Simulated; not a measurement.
`CBO[SiH2][SiH3]`. Charge 0, multiplicity 1.

Cartesian coordinates in Å:
```
C -1.934 0.744 0.000
B -0.871 1.261 -1.026
O 0.262 0.586 -1.340
Si 0.908 -0.864 -0.857
Si 1.725 -0.736 1.336
H -1.745 -0.249 0.416
H -2.928 0.743 -0.459
H -2.003 1.455 0.833
H -1.024 2.316 -1.583
H -0.112 -1.945 -0.961
H 2.009 -1.169 -1.806
H 0.619 -0.441 2.288
H 2.750 0.336 1.450
H 2.344 -2.037 1.710
```

(1) What are the harmonic wavenumbers in cm⁻¹ at PBE0-D4/def2-TZVP (finite differences of forces, unscaled)? (Estimate.)

(2) Is this a minimum?

(3) Give the ideal-gas thermochemistry at 298.15 K and 1 bar (rigid rotor, harmonic oscillator; point group C1, symmetry number 1).

Answers

(1) The program gave: 36, 70, 86, 108, 142, 224, 351, 409, 428, 517, 609, 635, 704, 750, 824, 833, 895, 933, 938, 952, 981, 1020, 1165, 1312, 1375, 1445, 1466, 2200, 2213, 2222, 2226, 2233, 2571, 3032, 3095, 3122.

(2) Yes, all 36 modes are real.

(3) Zero-point energy 252.0 kJ/mol; H(298) − E = 278.8 kJ/mol; entropy 398.1 J/(mol·K), of which translation 166.8, rotation 116.3, vibration 115.0; G(298) − E = 160.1 kJ/mol. Modes under 100 cm⁻¹ are hindered rotations or soft bends, so the harmonic entropy is rough.

Wall times of runs on this molecule (14 atoms): PBE0-D4/def2-TZVP relaxation, 3.9 min; PBE0-D4/def2-TZVP vibrational analysis, 4.1 min. They ran on 4 threads of Arm Neoverse V1. The hosts were shared, and the program was a development build.
